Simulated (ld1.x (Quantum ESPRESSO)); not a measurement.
## What one change does to a pseudopotential (americium (Am), TM)

ld1.x (Quantum ESPRESSO) 7.5 input, shortened:

```
&input
   title='Am', zed=95., rel=1, dft='PBE', iswitch=3,
   config='[Rn] 5f6 6d1 7s2 7p0'
 /
 &inputp
   pseudotype=2, tm=.true., lloc=0,
   nlcc=.false.
 /
3
7P  2  1   0.00   0.00  3.50  3.50  0.0
6D  3  2   1.00   0.00  2.90  2.90  0.0
7S  1  0   2.00   0.00  3.10  3.10  0.0
 &test
   configts(1)='6d1 7s2 7p0'
 /
```

Change: all radii scaled by about 0.95 (s 2.94, p 3.30, d 2.74 bohr).

Cutoffs: the cutoffs (Ry, on a coarse ladder) from which the occupation-weighted sum of valence levels, in a spherical-Bessel basis at the reference potential, stays within 10 and 1 mRy of its value at 400 Ry; they do not see the model core or the augmentation charge, which bear on the density cutoff. Errors are all-electron minus pseudo energies relative to the spin-unpolarised reference configuration.

Task: How do hardness, ghosts and transferability respond?

Result: The potential gets harder (10 Ry and 12 Ry → 10 Ry and 15 Ry); of the 7 tests that both files solve, the error grows in 2 and shrinks in 0 by more than 15 % and 0.3 meV (median size 25.5 → 25.6 meV); neither file shows a bound ghost. A smaller radius makes the pseudo-wave follow the all-electron one further in, where it bends more sharply, so more plane waves are needed.

```tsv
quantity	base	changed
cutoff, loose	10 Ry	10 Ry
cutoff, tight	12 Ry	15 Ry
bound ghosts	none	none
error for 6d1 7s1 7p0, meV [ΔE 7.03 eV]	-1.9	-2.1
error for 6d1 7s0 7p0, meV [ΔE 19.68 eV]	+147	+144
error for 6d1 7s1.5 7p0, meV [ΔE 2.85 eV]	-2.1	-2.2
error for 6d1 7s0 7p1, meV [ΔE 11.39 eV]	+45	+52
error for 6d2 7s1 7p0, meV [ΔE 2.41 eV]	+25	+26
error for 6d0 7s2 7p1, meV [ΔE 1.43 eV]	+91	+95
error for 6d1 7s1 7p1, meV [ΔE 3.46 eV]	+4.5	+6.5
```

Cost: of two timed runs behind this, the shorter needed 2.5 s of wall time and the longer 2.6 s, on one thread (processor not recorded).
